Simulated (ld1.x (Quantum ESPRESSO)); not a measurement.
## gold (Au): TM pseudisation with PBE, scalar-relativistic reference atom.

* Element: gold
* Generator: ld1.x (Quantum ESPRESSO) 7.5
* Type: norm-conserving Troullier–Martins (Kleinman–Bylander form)
* Functional: PBE
* Relativity: scalar-relativistic
* Frozen core: [Kr] 4d10 4f14
* Valence charge: 19
* Reference configuration: 5s2 5p6 5d10 6s0.75 6p0 (charge +0.25)
* Partial waves: 5p (bound): rc 1.00 bohr; 5d (bound): rc 1.75 bohr; 5s (bound): rc 0.90 bohr
* Local potential: the s channel
* Core correction: a·sin(br)/r model core inside 0.95 bohr

Occupied shells without a wave of their own: 6s. They enter only through the test configuration that unscreens the potential, and ld1.x also counts them in the model core charge.

What the tests gave:

| Quantity | Value |
| --- | --- |
| Cutoffs needed | 160 Ry and 260 Ry (the cutoffs (Ry, on a coarse ladder) from which the occupation-weighted sum of valence levels, in a spherical-Bessel basis at the reference potential, stays within 10 and 1 mRy of its value at 400 Ry) |
| Ghost test | no extra level below or beside the all-electron valence levels (p, d, s, f tested) (spherical-Bessel basis up to 400 Ry, 20 bohr box) |
| Largest excitation error | -563 meV (all-electron minus pseudo) for 5s2 5p6 5d7 6s0 6p0, out of 7 test configurations |

ld1.x takes every shell without a wave as core, so the model core holds the 6s electrons as well and exchange and correlation see them twice. This cancels in the reference configuration, but the file is broken for other ones, and its errors say nothing about a proper core correction.

Generation and tests took about 1.6 s on one core of a shared server CPU.
